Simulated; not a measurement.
```yaml
crystal:
  periodic: [false, false, false]
  atoms:
    - {symbol: C, position_ang: [0.256768, -3.733161, -4.132726]}
    - {symbol: C, position_ang: [1.170759, -2.631698, -3.624734]}
    - {symbol: C, position_ang: [1.039797, -2.390627, -2.129826]}
    - {symbol: C, position_ang: [1.949391, -1.283408, -1.621107]}
    - {symbol: C, position_ang: [1.908908, -1.075866, -0.113455]}
    - {symbol: C, position_ang: [0.566996, -0.601762, 0.422422]}
    - {symbol: C, position_ang: [0.601264, -0.308953, 1.913729]}
    - {symbol: C, position_ang: [-0.749952, 0.062112, 2.513176]}
    - {symbol: C, position_ang: [-1.428096, 1.281041, 1.897006]}
    - {symbol: C, position_ang: [-0.615466, 2.560253, 2.014997]}
    - {symbol: C, position_ang: [-1.272667, 3.777396, 1.380788]}
    - {symbol: C, position_ang: [-2.638178, 4.138861, 1.914783]}
    - {symbol: Br, position_ang: [-2.610384, 4.557005, 3.822352]}
    - {symbol: H, position_ang: [-0.793113, -3.493085, -3.941500]}
    - {symbol: H, position_ang: [0.471495, -4.683396, -3.635262]}
    - {symbol: H, position_ang: [0.371052, -3.888352, -5.208054]}
    - {symbol: H, position_ang: [0.955816, -1.698819, -4.159377]}
    - {symbol: H, position_ang: [2.212658, -2.879521, -3.859273]}
    - {symbol: H, position_ang: [-0.005168, -2.155100, -1.898116]}
    - {symbol: H, position_ang: [1.266518, -3.320450, -1.591725]}
    - {symbol: H, position_ang: [1.688337, -0.342839, -2.123167]}
    - {symbol: H, position_ang: [2.979213, -1.509018, -1.921828]}
    - {symbol: H, position_ang: [2.187845, -2.010808, 0.388930]}
    - {symbol: H, position_ang: [2.676022, -0.344067, 0.166028]}
    - {symbol: H, position_ang: [0.263603, 0.296356, -0.129465]}
    - {symbol: H, position_ang: [-0.205146, -1.354119, 0.224064]}
    - {symbol: H, position_ang: [1.330708, 0.485581, 2.108736]}
    - {symbol: H, position_ang: [0.982427, -1.192303, 2.438952]}
    - {symbol: H, position_ang: [-1.424765, -0.796687, 2.420226]}
    - {symbol: H, position_ang: [-0.625855, 0.235067, 3.588300]}
    - {symbol: H, position_ang: [-2.394189, 1.414617, 2.394718]}
    - {symbol: H, position_ang: [-1.654794, 1.088428, 0.841281]}
    - {symbol: H, position_ang: [0.361321, 2.424076, 1.541078]}
    - {symbol: H, position_ang: [-0.416852, 2.767699, 3.072095]}
    - {symbol: H, position_ang: [-0.611976, 4.643935, 1.475788]}
    - {symbol: H, position_ang: [-1.401446, 3.600401, 0.303928]}
    - {symbol: H, position_ang: [-3.358196, 3.329912, 1.811054]}
    - {symbol: H, position_ang: [-3.034667, 5.031255, 1.435227]}
basis:
  gaussian: {orbitals: cc-pVTZ-DK}
magnetization: {spin_polarized: true, initial_magnetization: 0}
hamiltonian: {xc: {name: r2SCAN50}}
scf: {lower_state_search: light}
output: {forces: true}
```

```sh
$ dft run in.yaml --threads 11 --pin off --events-out ev --progress --plain --max-ram 174080MiB --backend cuda --devices 0, --max-vram 75GiB
```

Shortened log:

```
Functional definition: r2SCAN50
4281 factors; their error is unknown
mean field evaluation 1: about -83756.1767 eV, gradient 5.6e1 eV
mean field evaluation 2: about -83760.7256 eV, gradient 4.6e1 eV
mean field evaluation 4: about -83771.1812 eV, gradient 2.1e0 eV
mean field evaluation 8: about -83771.2217 eV, gradient 1.0e-1 eV
mean field evaluation 16: about -83771.7886 eV, gradient 3.6e-4 eV
mean field -83771.78862867 eV, -3078.5564495460 hartree, gradient 3.0e-5 eV, S^2 0.000000; 0 other end points of the search recorded, 0 dependent functions left out
reference -83771.78864349 eV, -3078.5564500903 hartree; 66, 66 occupied and 687, 687 virtual orbitals, 4281 factors
Total energy: -83771.78864349 eV, -3078.5564500903 hartree
Relativity: scalar
Atom 0 at     0.256768    -3.733161    -4.132726 Å, force    -0.061003    -0.069384    -0.009756 eV/Å
Atom 1 at     1.170759    -2.631698    -3.624734 Å, force     0.090709     0.080416    -0.065197 eV/Å
Atom 2 at     1.039797    -2.390627    -2.129826 Å, force    -0.087900    -0.077433     0.076709 eV/Å
Atom 3 at     1.949391    -1.283408    -1.621107 Å, force     0.060990     0.066134    -0.092983 eV/Å
Atom 4 at     1.908908    -1.075866    -0.113455 Å, force     0.092637    -0.029600     0.086548 eV/Å
Atom 5 at     0.566996    -0.601762     0.422422 Å, force    -0.109230     0.011874    -0.077484 eV/Å
Atom 6 at     0.601264    -0.308953     1.913729 Å, force     0.119699    -0.004726     0.060402 eV/Å
Atom 7 at    -0.749952     0.062112     2.513176 Å, force    -0.045305    -0.057206     0.079237 eV/Å
Atom 8 at    -1.428096     1.281041     1.897006 Å, force    -0.105198    -0.003971    -0.061451 eV/Å
Atom 9 at    -0.615466     2.560253     2.014997 Å, force     0.102241     0.011240     0.078491 eV/Å
Atom 10 at    -1.272667     3.777396     1.380788 Å, force     0.052748     0.061743    -0.071778 eV/Å
Atom 11 at    -2.638178     4.138861     1.914783 Å, force    -0.129909    -0.001733    -0.052035 eV/Å
Atom 12 at    -2.610384     4.557005     3.822352 Å, force     0.010592    -0.068167    -0.320659 eV/Å
Atom 13 at    -0.793113    -3.493085    -3.941500 Å, force     0.327939    -0.064311    -0.053092 eV/Å
Atom 14 at     0.471495    -4.683396    -3.635262 Å, force    -0.058352     0.300712    -0.147576 eV/Å
Atom 15 at     0.371052    -3.888352    -5.208054 Å, force    -0.028049     0.056256     0.335033 eV/Å
Atom 16 at     0.955816    -1.698819    -4.159377 Å, force     0.057621    -0.290891     0.170749 eV/Å
Atom 17 at     2.212658    -2.879521    -3.859273 Å, force    -0.325171     0.068763     0.078344 eV/Å
Atom 18 at    -0.005168    -2.155100    -1.898116 Å, force     0.320272    -0.064643    -0.080329 eV/Å
Atom 19 at     1.266518    -3.320450    -1.591725 Å, force    -0.061487     0.281561    -0.167977 eV/Å
Atom 20 at     1.688337    -0.342839    -2.123167 Å, force     0.071156    -0.288271     0.155425 eV/Å
Atom 21 at     2.979213    -1.509018    -1.921828 Å, force    -0.318566     0.060501     0.097893 eV/Å
Atom 22 at     2.187845    -2.010808     0.388930 Å, force    -0.092800     0.280597    -0.156056 eV/Å
Atom 23 at     2.676022    -0.344067     0.166028 Å, force    -0.240872    -0.218627    -0.091253 eV/Å
Atom 24 at     0.263603     0.296356    -0.129465 Å, force     0.099689    -0.262023     0.169437 eV/Å
Atom 25 at    -0.205146    -1.354119     0.224064 Å, force     0.237571     0.221768     0.068333 eV/Å
Atom 26 at     1.330708     0.485581     2.108736 Å, force    -0.227180    -0.238980    -0.063796 eV/Å
Atom 27 at     0.982427    -1.192303     2.438952 Å, force    -0.125508     0.264407    -0.165701 eV/Å
Atom 28 at    -1.424765    -0.796687     2.420226 Å, force     0.209916     0.266805     0.018592 eV/Å
Atom 29 at    -0.625855     0.235067     3.588300 Å, force    -0.031739    -0.044967    -0.335385 eV/Å
Atom 30 at    -2.394189     1.414617     2.394718 Å, force     0.300505    -0.035464    -0.140232 eV/Å
Atom 31 at    -1.654794     1.088428     0.841281 Å, force     0.074296     0.059275     0.317454 eV/Å
Atom 32 at     0.361321     2.424076     1.541078 Å, force    -0.306331     0.039359     0.130376 eV/Å
Atom 33 at    -0.416852     2.767699     3.072095 Å, force    -0.068839    -0.067804    -0.324344 eV/Å
Atom 34 at    -0.611976     4.643935     1.475788 Å, force    -0.212428    -0.273402    -0.015639 eV/Å
Atom 35 at    -1.401446     3.600401     0.303928 Å, force     0.025067     0.049757     0.333229 eV/Å
Atom 36 at    -3.358196     3.329912     1.811054 Å, force     0.241547     0.266051     0.055665 eV/Å
Atom 37 at    -3.034667     5.031255     1.435227 Å, force     0.140672    -0.285615     0.180805 eV/Å
Dipole moment:     0.081050    -0.151278    -0.425920 e Å
```

Run time 8 s (11 threads of an AMD EPYC 7R13 on a shared host and a whole NVIDIA H100 80 GB); peak host memory 2.9 GiB.
